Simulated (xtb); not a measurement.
Relaxation of digermane in the triplet state, not its singlet ground state (intended: bonds 1 Ge–Ge, 6 Ge–H; every atom displaced at random, sigma 0.30 A). Method: GFN2-xTB as run in xtb 6.7.1.

```bash
xtb start.xyz --gfn 2 --chrg 0 --uhf 2 --ohess vtight --cycles 600 --iterations 500
```

```xyz
8

Ge    -0.472736    -1.172052     0.628927
Ge    -0.054545     1.385955    -0.774214
H      0.391295    -2.304982     0.242014
H     -1.396368    -0.725858     1.341972
H      0.714158    -1.022760     2.234191
H      1.696946     1.433712    -1.219519
H     -0.268989     2.461969    -0.717767
H     -0.609852    -0.056041    -1.735510
```

Output:

```
   -------------------------------------------------
          |                Calculation Setup                |
           -------------------------------------------------

          program call               : xtb start.xyz --gfn 2 --chrg 0 --uhf 2 --ohess vtight --cycles 600 --iterations 500
          coordinate file            : start.xyz


molecular fragmentation (1/2 indicates fragments):
11112112
# atoms in fragment 1/2:     6     2
 fragment masses (1/2) :      149.29        2.02
CMA distance (Bohr)    :   1.487
constraining FC (au)   :  0.0500

           -------------------------------------------------
          |                 G F N 2 - x T B                 |
           -------------------------------------------------

        Reference                      10.1021/acs.jctc.8b01176
      * Hamiltonian:
        H0-scaling (s, p, d)           1.850000    2.230000    2.230000
        zeta-weighting                 0.500000
      * Dispersion:
        s8                             2.700000
        a1                             0.520000
        a2                             5.000000
        s9                             5.000000
      * Repulsion:
        kExp                           1.500000    1.000000
        rExp                           1.000000
      * Coulomb:
        alpha                          2.000000
        third order                    shell-resolved
        anisotropic                    true
        a3                             3.000000
        a5                             4.000000
        cn-shift                       1.200000
        cn-exp                         4.000000
        max-rad                        5.000000


          ...................................................
          :                      SETUP                      :
          :.................................................:
          :  # basis functions                  26          :
          :  # atomic orbitals                  24          :
          :  # shells                           12          :
          :  # electrons                        14          :
          :  max. iterations                   500          :
          :  Hamiltonian                  GFN2-xTB          :
          :  restarted?                      false          :
          :  GBSA solvation                  false          :
          :  PC potential                    false          :
          :  electronic temp.          300.0000000     K    :
          :  accuracy                    1.0000000          :
          :  -> integral cutoff          0.2500000E+02      :
          :  -> integral neglect         0.1000000E-07      :
          :  -> SCF convergence          0.1000000E-05 Eh   :
          :  -> wf. convergence          0.1000000E-03 e    :
          :  Broyden damping             0.4000000          :
          :  net charge                          0          :
          :  unpaired electrons                  2          :
          ...................................................

 iter      E             dE          RMSdq      gap      omega  full diag
   1     -6.6993319 -0.669933E+01  0.134E+01    1.22       0.0  T
   2     -6.6876327  0.116992E-01  0.951E+00    0.77       1.0  T
   3     -6.3180185  0.369614E+00  0.947E+00    1.30       1.0  T
   4     -6.6884212 -0.370403E+00  0.298E+00    0.83       1.0  T
   5     -6.7145519 -0.261307E-01  0.103E+00    1.08       1.0  T
   6     -6.7160048 -0.145285E-02  0.534E-01    1.14       1.0  T
   7     -6.7162143 -0.209544E-03  0.329E-01    1.17       1.0  T
   8     -6.7162847 -0.704141E-04  0.951E-02    1.18       1.0  T
   9     -6.7162907 -0.603040E-05  0.344E-02    1.18       1.0  T
  10     -6.7162906  0.141249E-06  0.121E-02    1.18       2.9  T
  11     -6.7162910 -0.353742E-06  0.393E-03    1.18       9.0  T
  12     -6.7162910 -0.276263E-07  0.157E-03    1.18      22.6  T
  13     -6.7162910 -0.176768E-08  0.113E-03    1.18      31.3  T
  14     -6.7162910 -0.402752E-09  0.181E-04    1.18     195.3  T
  15     -6.7162910 -0.667377E-11  0.533E-05    1.18     663.0  T

   *** convergence criteria satisfied after 15 iterations ***

         #    Occupation            Energy/Eh            Energy/eV
      -------------------------------------------------------------
         1        2.0000           -0.6393916             -17.3987
         2        2.0000           -0.6090478             -16.5730
         3        2.0000           -0.4558651             -12.4047
         4        2.0000           -0.4528247             -12.3220
         5        2.0000           -0.4183473             -11.3838
         6        2.0000           -0.3685328             -10.0283
         7        1.0000           -0.3476201              -9.4592
         8        1.0000           -0.2696395              -7.3373 (HOMO)
         9                         -0.2263202              -6.1585 (LUMO)
[...]
 Mol. C8AA /au·bohr⁸  :     102047.843294
 Mol. α(0) /au        :         74.630357


Wiberg/Mayer (AO) data.
largest (>0.10) Wiberg bond orders for each atom

 ---------------------------------------------------------------------------
     #   Z sym  total        # sym  WBO       # sym  WBO       # sym  WBO
 ---------------------------------------------------------------------------
     1  32 Ge   2.846 --     5 H    0.861     4 H    0.861     3 H    0.848
                             2 Ge   0.204
     2  32 Ge   2.823 --     6 H    0.856     8 H    0.856     7 H    0.843
                             1 Ge   0.204
     3   1 H    0.982 --     1 Ge   0.848
     4   1 H    0.989 --     1 Ge   0.861
     5   1 H    0.989 --     1 Ge   0.861
     6   1 H    0.988 --     2 Ge   0.856
     7   1 H    0.980 --     2 Ge   0.843
     8   1 H    0.988 --     2 Ge   0.856
 ---------------------------------------------------------------------------

Topologies differ in total number of bonds
Writing topology from bond orders to xtbtopo.mol

molecular dipole:
                 x           y           z       tot (Debye)
 q only:        0.002       0.029      -0.005
   full:       -0.001       0.050       0.001       0.127
molecular quadrupole (traceless):
                xx          xy          yy          xz          yz          zz
 q only:        0.087      -0.524       0.080       0.045       1.088      -0.167
  q+dip:        0.540      -0.899      -0.348       0.261       1.982      -0.192
   full:        0.923      -0.655      -1.912      -0.218       1.710       0.989

           -------------------------------------------------
          |                Geometry Summary                 |
           -------------------------------------------------

      molecular mass/u    :      151.3027448
   center of mass at/Å    :       -0.0068298       0.0421117       0.0127967
  moments of inertia/u·Å² :        0.9647901E+01   0.3630390E+03   0.3651018E+03
rotational constants/cm⁻¹ :        0.1747285E+01   0.4643477E-01   0.4617242E-01

 * 6 selected distances

     #   Z          #   Z                                           value/Å
     1  32 Ge       3   1 H                                       1.5591739
     1  32 Ge       4   1 H                                       1.5446905
     1  32 Ge       5   1 H                                       1.5445614 (min)
     2  32 Ge       6   1 H                                       1.5473031
     2  32 Ge       7   1 H                                       1.5674030 (max)
     2  32 Ge       8   1 H                                       1.5472752

 * 1 distinct bonds (by element types)

   Z      Z             #   av. dist./Å        max./Å        min./Å
   1 H   32 Ge          6     1.5517345     1.5674030     1.5445614

           -------------------------------------------------
          |               Frequency Printout                |
           -------------------------------------------------
Molecule has the following symmetry elements: (sigma)
It seems to be the Cs point group
 projected vibrational frequencies (cm⁻¹)
eigval :       -0.00    -0.00    -0.00    -0.00     0.00     0.00
eigval :       87.00   112.69   139.40   176.34   221.40   320.38
eigval :      787.67   805.17   805.87   812.99   816.17   824.76
eigval :     1473.36  1507.46  1669.81  1702.84  1710.68  1744.78
 reduced masses (amu)
   1: 63.99   2: 66.17   3: 67.83   4: 67.57   5: 68.35   6:  9.66   7: 66.59   8:  1.67
   9:  5.67  10:  3.09  11:  3.64  12:  4.78  13:  2.19  14:  1.84  15:  2.67  16:  2.80
  17:  1.68  18:  2.60  19:  1.38  20:  1.35  21:  2.05  22:  2.04  23:  2.12  24:  2.17
 IR intensities (km·mol⁻¹)
   1:  0.00   2:  0.00   3:  0.00   4:  0.00   5:  0.00   6:  0.01   7:  0.40   8:  1.34
   9:  8.26  10:  4.94  11:  2.45  12:  1.28  13:185.49  14:266.63  15:479.47  16:472.96
  17: 34.68  18:  6.84  19:279.81  20:177.15  21:******  22:427.83  23: 98.05  24:******
 Raman intensities (Ä⁴*amu⁻¹)
   1:  0.00   2:  0.00   3:  0.00   4:  0.00   5:  0.00   6:  0.00   7:  0.00   8:  0.00
   9:  0.00  10:  0.00  11:  0.00  12:  0.00  13:  0.00  14:  0.00  15:  0.00  16:  0.00
  17:  0.00  18:  0.00  19:  0.00  20:  0.00  21:  0.00  22:  0.00  23:  0.00  24:  0.00
 output can be read by thermo (or use thermo option).
 writing <g98.out> molden fake output.
 recommended (thermochemical) frequency scaling factor: 1.0
           -------------------------------------------------
          |             Thermodynamic Functions             |
           -------------------------------------------------

cs  symmetry found (for desy threshold:  0.10E+00) used in thermo

          ...................................................
          :                      SETUP                      :
          :.................................................:
          :  # frequencies                          18      :
          :  # imaginary freq.                       0      :
          :  linear?                             false      :
          :  only rotor calc.                    false      :
          :  symmetry                               cs      :
          :  rotational number                       1      :
          :  scaling factor                  1.0000000      :
          :  rotor cutoff                   50.0000000 cm⁻¹ :
          :  imag. cutoff                  -20.0000000 cm⁻¹ :
          :.................................................:

    mode    ω/cm⁻¹     T·S(HO)/kcal·mol⁻¹    T·S(FR)/kcal·mol⁻¹   T·S(vib)
   ------------------------------------------------------------------------
       1     87.00    -1.11100 ( 90.17%)    -0.89222 (  9.83%)    -1.08949
       2    112.69    -0.96066 ( 96.27%)    -0.81564 (  3.73%)    -0.95525
       3    139.40    -0.83844 ( 98.37%)    -0.75267 (  1.63%)    -0.83704
       4    176.34    -0.70565 ( 99.36%)    -0.68305 (  0.64%)    -0.70550
       5    221.40    -0.58068 ( 99.74%)    -0.61567 (  0.26%)    -0.58077
   ------------------------------------------------------------------------

   temp. (K)  partition function   enthalpy   heat capacity  entropy
                                   cal/mol     cal/K/mol   cal/K/mol   J/K/mol
 298.15  VIB   54.4                 2590.893     15.091     16.536
         ROT  0.864E+05              888.752      2.981     25.569
         INT  0.470E+07             3479.645     18.072     42.105
         TR   0.180E+28             1481.254      4.968     40.934
         TOT                        4960.8992    23.0400    83.0387   347.4340

       T/K    H(0)-H(T)+PV         H(T)/Eh          T*S/Eh         G(T)/Eh
   ------------------------------------------------------------------------
    298.15    0.790570E-02    0.437157E-01    0.394544E-01    0.426131E-02
   ------------------------------------------------------------------------

         :::::::::::::::::::::::::::::::::::::::::::::::::::::
         ::                  THERMODYNAMIC                  ::
         :::::::::::::::::::::::::::::::::::::::::::::::::::::
         :: total free energy          -6.784367341110 Eh   ::
         ::.................................................::
         :: total energy               -6.788628646263 Eh   ::
         :: zero point energy           0.035809985826 Eh   ::
         :: G(RRHO) w/o ZPVE           -0.031548680673 Eh   ::
         :: G(RRHO) contrib.            0.004261305153 Eh   ::
         :::::::::::::::::::::::::::::::::::::::::::::::::::::

optimized geometry written to: xtbopt.xyz


           -------------------------------------------------
          | TOTAL ENERGY               -6.788628646263 Eh   |
          | TOTAL ENTHALPY             -6.744912964411 Eh   |
          | TOTAL FREE ENERGY          -6.784367341110 Eh   |
          | GRADIENT NORM               0.000474011370 Eh/α |
          | HOMO-LUMO GAP               5.198601363405 eV   |
           -------------------------------------------------
```

xtb reports convergence, with a final gradient norm of 0.00047 Eh/bohr and no imaginary frequencies. On the triplet surface the Ge–Ge bond has broken (Wiberg bond order 0.204): the end point is a pair of loosely bound GeH3 fragments, and the frequencies and thermochemistry belong to that pair, not to ground-state digermane.
